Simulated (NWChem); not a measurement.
Molecule: AlPH6O3; SMILES of its parts P.[OH][Al]([OH])[OH]

```xyz
11

Al     0.0127    -0.6953    -0.1152
O      1.4846    -1.0216     0.7350
H      2.2430    -1.3043     0.2083
O      0.0479    -0.7038    -1.8456
H     -0.7451    -1.0162    -2.2998
O     -1.4854    -1.0522     0.6748
H     -1.4370    -1.5222     1.5170
P     -0.0191     1.8510     0.2173
H      1.0033     2.6338    -0.3631
H      0.0437     2.3748     1.5274
H     -1.1289     2.5925    -0.2445
```
Atoms are numbered in this order, from 1.

Program: NWChem. Pople sets run with spherical d functions. The geometry was optimised at B3LYP/6-31G* (spherical d). Vertical excitations in the gas phase; the lowest state need not have the same character in each row.

```json
[
 {"level": "PBE/6-31G*, TDA", "lowest excitation, singlet (eV)": "5.58", "orbital gap (eV)": "5.54"},
 {"level": "B3LYP/6-31G*, TDA", "lowest excitation, singlet (eV)": "6.72", "orbital gap (eV)": "7.56"},
 {"level": "PBE0/6-31G*, TDA", "lowest excitation, singlet (eV)": "___", "orbital gap (eV)": "___"},
 {"level": "LRC-wPBEh/6-31G*, TDA", "lowest excitation, singlet (eV)": "7.27", "orbital gap (eV)": "11.58"}
]
```

What belongs in the gaps?


- PBE0/6-31G*, TDA, lowest excitation, singlet (eV): 6.93
- PBE0/6-31G*, TDA, orbital gap (eV): 8.03
